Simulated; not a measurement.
Input (CAM-B3LYP/def2-TZVPD):

Input:
```yaml
crystal:
  periodic: [false, false, false]
  atoms:
    - {symbol: K, position_ang: [-0.00000000, -0.00000000, -1.27568737]}
    - {symbol: Cl, position_ang: [0.00000000, 0.00000000, 1.42576824]}
basis:
  gaussian:
    orbitals: def2-TZVPD
hamiltonian:
  xc: {name: CAM-B3LYP}
magnetization: {spin_polarized: true, initial_magnetization: 2}
```

Output:

```
Functional definition: CAM-B3LYP
integrals: 0.03 GiB planned
664 factors; their error is unknown
integrals: 0.06 GiB planned
203 factors; integrals over basis functions are off by at most 4.3e-5 eV
mean field: 0.37 GiB planned
mean field evaluation 1: about -28846.0694 eV, gradient 4.7e0 eV
mean field evaluation 2: about -28846.1993 eV, gradient 1.2e0 eV
mean field evaluation 4: about -28846.2135 eV, gradient 1.1e-1 eV
mean field evaluation 8: about -28846.2975 eV, gradient 2.4e-2 eV
mean field evaluation 16: about -28846.2975 eV, gradient 3.6e-5 eV
mean field evaluation 32: about -28846.1651 eV, gradient 1.8e0 eV
mean field -28846.29750082 eV, -1060.0818804323 hartree, gradient 9.7e-6 eV, S^2 2.003343; 5 other end points of the search recorded, 0 dependent functions left out
reference -28846.29758781 eV, -1060.0818836294 hartree; 19, 17 occupied and 63, 65 virtual orbitals, 664 factors
Total energy: -28846.29758781 eV, -1060.0818836294 hartree
```

This state (charge 0, triplet) is run at the relaxed geometry of the species with charge 0 and multiplicity 1, and is a spin state other than that species' own.
